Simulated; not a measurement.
Reactions of `P[SiH]1CC1`.

Gas-phase electronic energies from the program, PBE0-D4/def2-TZVP geometries. CCSD(T)/CBS adds triple-zeta CCSD(T) − MP2 to the extrapolated MP2 energy (def2 sets, frozen cores). This one scheme is used for every species. def2 core potentials past Kr. For Se, Sn outer-core shells are correlated without core-valence functions, which leaves a few kJ/mol of doubt a bond. Scalar relativity is left out up to krypton. One conformer a species, not always the lowest.

Problem. Order these by ΔE at CCSD(T)/CBS, lowest first. (Estimate.)
A. `P[SiH]1CC1` + `C[SiH](F)Cl` → `C[SiH](F)P` + `Cl[SiH]1CC1`
B. `P[SiH]1CC1` + `BCN[SiH3]` → `BC[SiH]1CC1` + `[SiH3]NP`
C. `P[SiH]1CC1` + `C[Se][SiH2]Cl` → `Cl[SiH2][SiH]1CC1` + `C[Se]P`
D. `P[SiH]1CC1` + `CO[SiH2]F` → `F[SiH]1CC1` + `CO[SiH2]P`
E. `P[SiH]1CC1` + `C[SiH2]O[SiH2]Cl` → `C[SiH2]OP` + `Cl[SiH2][SiH]1CC1`
F. `P[SiH]1CC1` + `[SiH3][CH2][SnH2][SH]` → `[PH2][SnH2][SH]` + `[SiH3]C[SiH]1CC1`
G. `P[SiH]1CC1` + H₂ → PH₃ + `C1C[SiH2]1`

Solution. B (-14.4 kcal/mol), F (-5.1 kcal/mol), G (+1.9 kcal/mol), A (+6.3 kcal/mol), D (+9.2 kcal/mol), C (+15.4 kcal/mol), E (+36.9 kcal/mol).

Largest T1 diagnostic: 0.013, for PH₃.

Wall times of runs on species here (2 to 15 atoms): PBE0-D4/def2-TZVP relaxation (21 runs), 0.15 s to 3.2 min each; PBE0-D4/def2-TZVP vibrational analysis (16 runs), 0.15 s to 5.6 min each. They ran on 2 to 4 threads of various AMD EPYC, Arm Neoverse and Intel Xeon processors (where recorded). Some hosts were shared with other jobs. The program was a development build.
